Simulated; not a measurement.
Gas-phase electronic energies from the program, PBE0-D4/def2-TZVP geometries. CCSD(T)/CBS adds triple-zeta CCSD(T) − MP2 to the extrapolated MP2 energy (def2 sets, frozen cores). Functionals use def2-TZVPP. B3LYP here is the variant with VWN-RPA as its local correlation; programs differ in this. For Se outer-core shells are correlated without core-valence functions, which leaves a few kJ/mol of doubt a bond. Scalar relativity is left out up to krypton. One conformer a species, not always the lowest.

Reaction (ligand exchange at a B–Se bond): `B[Se]C(C)O` + `O[SiH2]S` → `BO[SiH2]S` + `CC(O)[SeH]`

```json
{"level": "PBE-D4", "ΔE (kJ/mol)": "-8.3", "difference from CCSD(T)/CBS": "11.8"}
{"level": "r2SCAN-D4", "ΔE (kJ/mol)": "-14.1", "difference from CCSD(T)/CBS": "6.0"}
{"level": "PBE0-D4", "ΔE (kJ/mol)": "-14.8", "difference from CCSD(T)/CBS": "5.3"}
{"level": "B3LYP-D4", "ΔE (kJ/mol)": "-25.9", "difference from CCSD(T)/CBS": "-5.8"}
{"level": "ωB97X-V", "ΔE (kJ/mol)": "-27.7", "difference from CCSD(T)/CBS": "-7.6"}
{"level": "ωB97M-V", "ΔE (kJ/mol)": "-27.1", "difference from CCSD(T)/CBS": "-7.0"}
{"level": "B2PLYP", "ΔE (kJ/mol)": "-24.9", "difference from CCSD(T)/CBS": "-4.8"}
{"level": "PBE", "ΔE (kJ/mol)": "-8.8", "difference from CCSD(T)/CBS": "11.3"}
{"level": "r2SCAN", "ΔE (kJ/mol)": "-14.2", "difference from CCSD(T)/CBS": "5.9"}
{"level": "PBE0", "ΔE (kJ/mol)": "-15.2", "difference from CCSD(T)/CBS": "4.9"}
{"level": "B3LYP", "ΔE (kJ/mol)": "-26.8", "difference from CCSD(T)/CBS": "-6.7"}
{"level": "HF/def2-TZVPP", "ΔE (kJ/mol)": "-47.0", "difference from CCSD(T)/CBS": "-26.9"}
{"level": "MP2/def2-TZVPP", "ΔE (kJ/mol)": "-18.4", "difference from CCSD(T)/CBS": "1.7"}
{"level": "SCS-MP2/def2-TZVPP", "ΔE (kJ/mol)": "-26.0", "difference from CCSD(T)/CBS": "-5.9"}
{"level": "CCSD/def2-TZVPP", "ΔE (kJ/mol)": "-27.3", "difference from CCSD(T)/CBS": "-7.2"}
{"level": "CCSD(T)/def2-TZVPP", "ΔE (kJ/mol)": "-22.4", "difference from CCSD(T)/CBS": "-2.3"}
{"level": "HF/def2-QZVPP", "ΔE (kJ/mol)": "-49.2", "difference from CCSD(T)/CBS": "-29.1"}
{"level": "MP2/def2-QZVPP", "ΔE (kJ/mol)": "-17.8", "difference from CCSD(T)/CBS": "2.3"}
{"level": "SCS-MP2/def2-QZVPP", "ΔE (kJ/mol)": "-25.5", "difference from CCSD(T)/CBS": "-5.4"}
{"level": "HF/CBS(def2)", "ΔE (kJ/mol)": "-49.5", "difference from CCSD(T)/CBS": "-29.4"}
{"level": "MP2/CBS(def2)", "ΔE (kJ/mol)": "-16.1", "difference from CCSD(T)/CBS": "4.0"}
{"level": "CCSD/CBS(def2)", "ΔE (kJ/mol)": "-24.9", "difference from CCSD(T)/CBS": "-4.8"}
{"level": "CCSD(T)/CBS", "ΔE (kJ/mol)": "-20.1", "difference from CCSD(T)/CBS": "0"}
```

Largest T1 diagnostic among the species: 0.013.

In def2-TZVPP, CCSD(T) changes the Hartree–Fock value by +24.6 kJ/mol (the triples alone add +4.8 kJ/mol) and MP2 changes it by +28.6 kJ/mol. From PBE to PBE0 (25 % exact exchange), in def2-TZVPP and without D4, ΔE moves by −6.5 kJ/mol.

CCSD(T)/CBS has its own doubt, a few kJ/mol and more with outer-core shells, so smaller differences from it don't rank the levels.

Wall-clock times of runs on species here (7 to 12 atoms): PBE-D4/def2-TZVPP single point (4 runs), 1.9 to 3.9 s each on 2 to 4 threads; r2SCAN-D4/def2-TZVPP single point (4 runs), 3.7 to 7.5 s each on 2 to 4 threads; wB97X-V/def2-TZVPP single point (4 runs), 6.5 to 13 s each on 2 to 4 threads; wB97M-V/def2-TZVPP single point (4 runs), 8.5 to 17 s each on 2 to 4 threads; PBE0-D4/def2-TZVP relaxation (4 runs), 23 s to 4 min each on 2 to 4 threads; PBE0-D4/def2-TZVP vibrational analysis (2 runs), 1.9 to 2.5 min each on 2 threads. They ran on various AMD EPYC, Arm Neoverse and Intel Xeon processors. The hosts were shared, and the program was a development build.
